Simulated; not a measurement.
Reactions of `C=CCC=O`.

Computed with an electronic-structure code on PBE0-D4/def2-TZVP structures; ΔE is electronic, products minus reactants. CBS: MP2 limit from def2 TZ/QZ plus the TZ coupled-cluster correction, frozen cores. This one scheme is used for every species. Functionals use def2-TZVPP. def2 core potentials past Kr. For Ge, Te outer-core shells are correlated without core-valence functions, which leaves a few kJ/mol of doubt a bond. Scalar relativity is left out up to krypton. One conformer a species, not always the lowest.

```
                                                  reaction  CCSD(T)/CBS(def2) (kJ/mol)
             `C=CCC=O` + `N[SiH3]` → `N[SiH2]C=O` + `C=CC`                           0
                         `C=CCC=O` + H₂O → `C=CCO` + `C=O`                           ?
                         `C=CCC=O` + H₂O → `O=CCO` + `C=C`                          52
`C=CCC=O` + `C=[CH][GeH3]` → `C=[CH][GeH2][CH]=C` + `CC=O`                         -22
                    `C=CCC=O` + H₂Te → `C=CC[TeH]` + `C=O`                           ?
                       `C=CCC=O` + `BO` → `BOC=C` + `CC=O`                          30
                      `C=CCC=O` + CH₃SH → `CSC=O` + `C=CC`                         -37
                     `C=CCC=O` + `OCO` → `O=CCOCO` + `C=C`                          51
```

Fill in the missing values. (Best estimate.)

The calculation gave: `C=CCC=O` + H₂O → `C=CCO` + `C=O`: +80.3 kJ/mol; `C=CCC=O` + H₂Te → `C=CC[TeH]` + `C=O`: +19.5 kJ/mol.

Largest T1 diagnostic: 0.016, for `CSC=O`.

Wall-clock times of runs on species here (3 to 13 atoms): PBE0-D4/def2-TZVPP single point (20 runs), 0.2 to 4 s each; CCSD(T)/def2-TZVPP single point (20 runs), 0.3 s to 5.6 min each; PBE0-D4/def2-TZVP relaxation (20 runs), 0.8 to 48 s each; PBE0-D4/def2-TZVP vibrational analysis (16 runs), 0.8 s to 2 min each. They ran on 2 to 4 threads of various AMD EPYC, Arm Neoverse and Intel Xeon processors (where recorded). Some hosts were shared, and the program was a development build.
